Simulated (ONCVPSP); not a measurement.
**Building the ONCV potential for Sb (Z = 51) (PBE, scalar-relativistic).**

The input file (ONCVPSP 4.0.1):

```
# ATOM AND REFERENCE CONFIGURATION
# atsym  z   nc   nv     iexc    psfile
  Sb 51.00    9    2        4      upf
#
#   n    l    f
    1    0    2.00
    2    0    2.00
    2    1    6.00
    3    0    2.00
    3    1    6.00
    3    2   10.00
    4    0    2.00
    4    1    6.00
    4    2   10.00
    5    0    2.00
    5    1    3.00
#
# PSEUDOPOTENTIAL AND OPTIMIZATION
# lmax
    2
#
#   l,   rc,      ep,       ncon, nbas, qcut
    0    1.65    0.00    5    8    3.30
    1    2.00    0.00    4    8    3.60
    2    2.10    0.11    4    7    5.00
#
# LOCAL POTENTIAL
# lloc, lpopt,  rc(5),   dvloc0
    4    5    1.55    2.00
#
# VANDERBILT-KLEINMAN-BYLANDER PROJECTORs
# l, nproj, debl
    0    1    1.20
    1    2    1.10
    2    2    3.70
#
# MODEL CORE CHARGE
# icmod, fcfact, rcfact
    0    0.00    0.00
#
# LOG DERIVATIVE ANALYSIS
# epsh1, epsh2, depsh
   -2.00    5.00    0.02
#
# OUTPUT GRID
# rlmax, drl
    6.00    0.01
#
# TEST CONFIGURATIONS
# ncnf
    4
# nvcnf
#   n    l    f
    2
    5    0    2.00
    5    1    2.00
#
    2
    5    0    2.00
    5    1    1.00
#
    2
    5    0    2.00
    5    1    0.00
#
    2
    5    0    0.00
    5    1    5.00
#
```

Command:

```bash
oncvpsp.x < Sb.dat > Sb.out
```

Resulting log (shortened: citation, most of the input echo, consistency checks and plot data are left out):

```
ONCVPSP  (Optimized Norm-Conservinng Vanderbilt PSeudopotential)
scalar-relativistic version 4.0.1

#   n    l    f        energy (Ha)
    1    0    2.00    -1.1137177E+03
    2    0    2.00    -1.6947481E+02
    2    1    6.00    -1.5214197E+02
    3    0    2.00    -3.3226150E+01
    3    1    6.00    -2.7576610E+01
    3    2   10.00    -1.8957814E+01
    4    0    2.00    -5.4695594E+00
    4    1    6.00    -3.7406078E+00
    4    2   10.00    -1.2313839E+00
    5    0    2.00    -4.7152657E-01
    5    1    3.00    -1.7742736E-01

Reference configufation results
  iterations    25
  all-electron total energy (Ha)   -6.48145081D+03

Begin loop to  construct optimized pseudo wave functions
and semi-local pseudopoentials for all angular momenta

Calculating optimized projector #   1

 for l=   0

    Fraction of norm inside rc  0.227878
    Optimizing pswf for qcut=   3.29 a_B^-1,  ecut=   5.42 Ha
    Residual kinetic energy error=  2.30D-02 Ha

    Energy error per electron        Cutoff
         Ha          eV             Ha
         0.01000     0.27211       25.91
         0.00100     0.02721       55.70
         0.00010     0.00272       64.56
         0.00001     0.00027       74.79

   Wellstate for l =  1  n =  6
     eigenvalue =   0.9226
     asymptotic potential =   1.4226
     half-point radius =  3.9631

Calculating optimized projector #   1

 for l=   1

    Fraction of norm inside rc  0.206050
    Optimizing pswf for qcut=   3.60 a_B^-1,  ecut=   6.47 Ha
    Residual kinetic energy error=  6.51D-04 Ha

    Energy error per electron        Cutoff
         Ha          eV             Ha
         0.01000     0.27211        1.85
         0.00100     0.02721        6.01
         0.00010     0.00272       13.50
         0.00001     0.00027       37.17

Calculating optimized projector #   2

 for l=   1

    Fraction of norm inside rc  0.205051
    Optimizing pswf for qcut=   3.60 a_B^-1,  ecut=   6.47 Ha
    Residual kinetic energy error=  5.21D-03 Ha

    Energy error per electron        Cutoff
         Ha          eV             Ha
         0.01000     0.27211        5.29
         0.00100     0.02721       39.87
         0.00010     0.00272       66.62
         0.00001     0.00027       81.49

   Wellstate for l =  2  n =  5
     eigenvalue =   0.1100
     asymptotic potential =   0.6100
     half-point radius =  9.6634

   Wellstate for l =  2  n =  7
     eigenvalue =   3.8100
     asymptotic potential =   4.3100
     half-point radius =  3.5865

Calculating optimized projector #   1

 for l=   2

    Fraction of norm inside rc  0.030165
    Optimizing pswf for qcut=   5.00 a_B^-1,  ecut=  12.52 Ha
    Residual kinetic energy error=  1.28D-03 Ha

    Energy error per electron        Cutoff
         Ha          eV             Ha
         0.01000     0.27211        7.84
         0.00100     0.02721       13.75
         0.00010     0.00272       36.62
         0.00001     0.00027       48.19

Calculating optimized projector #   2

 for l=   2

    Fraction of norm inside rc  0.159495
    Optimizing pswf for qcut=   5.00 a_B^-1,  ecut=  12.52 Ha
    Residual kinetic energy error=  2.11D-01 Ha

    Energy error per electron        Cutoff
         Ha          eV             Ha
         0.01000     0.27211       44.47
         0.00100     0.02721       53.51
         0.00010     0.00272       69.63

Construct Vanderbilt / Kleinmman-Bylander projectors

B matrix Hermiticity error, ll=   1
   1   2    6.3314E-05

  Orthonormal projector coefficients  7.0487E+00  1.5339E+00

B matrix Hermiticity error, ll=   2
   1   2   -1.0238E-04

  Orthonormal projector coefficients -6.8301E+00  2.0422E+00

Pseudoatom total energy   -5.393898

Diagnostic tests using Vanderbilt-Kleinman-Bylander pseudopotentials
  1 or more projectors used as specified by nproj input data

   l    rcore       rmatch      e in        delta e   norm test  slope test

   0   1.6540058   1.7042250  -0.4715266  -0.0000001   1.0000035   0.9999878

   1   2.0029607   2.0637749  -0.1774274   0.0000010   1.0000264   1.0000170
   1   2.0029607   2.0637749   0.9225726   0.0000061   1.0001781   1.0001781

   2   2.1011462   2.1649415   0.1100000  -0.0000042   0.9920501   0.9920501
run_diag: lschvkbbe ERROR   2   4   2  60  3.81000002E+00  3.37900002E+00
   2   2.1011462   2.1649415   3.8100000  -0.4310000   6.2018277   1.2801190

 Testing for bound ghosts
   n   l    E NL Schr. Eq   E Basis Diag.   E Cutoff

       0                       -0.478959     67.88  WARNING - GHOST(-)
   1   0       -0.471527       -0.461915     67.88

   2   1       -0.177426       -0.164732     74.84

 Testing for highly-localized positive-energy ghosts
       l    <radius>/rc     E Basis Diag.   E Cutoff

       1        0.838584        3.335335     74.84  WARNING - GHOST(+)

       2        0.560706        0.151354     57.51  WARNING - GHOST(+)

Test configuration 0

   n   l     f        eae           eps        diff
   1   0  2.0000-1113.71769235
   2   0  2.0000 -169.47480926
   2   1  6.0000 -152.14197159
   3   0  2.0000  -33.22614957
   3   1  6.0000  -27.57660970
   3   2 10.0000  -18.95781436
   4   0  2.0000   -5.46955942
   4   1  6.0000   -3.74060781
   4   2 10.0000   -1.23138386
   5   0  2.0000   -0.47152657   -0.47152670   -1.38D-07
   5   1  3.0000   -0.17742736   -0.17742635    1.01D-06

    Total energies and differences
      AE_ref= -6.48145081D+03  AE_tst= -6.48145081D+03  dif=  0.00D+00
      PS_ref= -5.39389787D+00  PS_tst= -5.39389787D+00  dif= -3.28D-10
      PSP excitation error=  3.28D-10

Test configuration 1

psatom: WARNING lschvkbb convergence error n,l,iter=   1   0   5
ea(ii),et,emin,emax -4.795755E-01 -4.855034E-01 -4.855034E-01 -4.855034E-01
run_config: WARNING for fully non-local PS atom, stg. 1
 WARNING no output for configuration 2

Test configuration 2

psatom: WARNING lschvkbb convergence error n,l,iter=   1   0   5
ea(ii),et,emin,emax -4.875549E-01 -4.968284E-01 -4.968284E-01 -4.968284E-01
run_config: WARNING for fully non-local PS atom, stg. 1
 WARNING no output for configuration 3

Test configuration 3

psatom: WARNING lschvkbb convergence error n,l,iter=   1   0   5
ea(ii),et,emin,emax -4.954905E-01 -5.089265E-01 -5.089265E-01 -5.089265E-01
run_config: WARNING for fully non-local PS atom, stg. 1
 WARNING no output for configuration 4

Test configuration 4

psatom: WARNING lschvkbb convergence error n,l,iter=   1   0   5
ea(ii),et,emin,emax -4.738999E-01 -4.772621E-01 -4.772621E-01 -4.772621E-01
run_config: WARNING for fully non-local PS atom, stg. 1
 WARNING no output for configuration 5
```

Note: ghosts flagged at negative energy: s at -13.0 eV; GHOST(+) flagged for d at 4.1 eV, p at 90.8 eV. A true bound ghost makes a file unfit for plane-wave use.

The run took about 2.4 s on one core of a shared server CPU.
